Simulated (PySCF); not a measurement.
**Pb(CN)2 relaxed at several levels**

Computed with PySCF 2.14.0, def2-SVP on the ligands, density fitting, scalar-relativistic core potentials, no spin-orbit coupling, vacuum. Each row is relaxed at its own level from the same template. Distances are means of the shortest metal–ligand contacts, charges and spins Mulliken's; removal energies are rigid, with the ligand's formal charge and no counterpoise, so too large; for an anion taken off a cation in vacuum most of it is the attraction of opposite charges, and multiply charged cations can part far more cheaply with an electron moved from ligand to metal.

```json
{"level": "TPSS", "basis on the metal": "def2-SVP with ECP60", "point group": "C2v", "M–CN (Å)": "2.303", "charge on M (e)": "0.80", "dipole (D)": "6.47", "HOMO–LUMO gap (eV)": "2.89", "removal of one CN (eV)": "7.99", "unstable modes (below −25 cm⁻¹)": "not given"}
```

Task: What does the calculation give for r2SCAN, def2-SVP with ECP60?

Result: point group: C2v, M–CN (Å): 2.289, charge on M (e): 0.83, dipole (D): 6.55, HOMO–LUMO gap (eV): 3.18, removal of one CN (eV): 8.04, unstable modes (below −25 cm⁻¹): not given.
```xyz
5

Pb    1.2598   -0.7847    0.0000
C    -0.0967    0.0603    1.6382
N    -0.6986    0.4351    2.5683
C    -0.0967    0.0603   -1.6382
N    -0.6986    0.4351   -2.5683
```

Moved off a saddle point of the template and relaxed again: TPSS, r2SCAN. One start shape was tried for each, so a minimum needn't be the lowest isomer.

Time and hardware: 6 timed runs behind this (inputs of 5 atoms) needed 0.8 to 56 s of wall time each (median 15 s), on 2 threads of Arm Neoverse V2 or Intel Xeon Platinum 8581C (Emerald Rapids). The hosts were shared with other jobs.
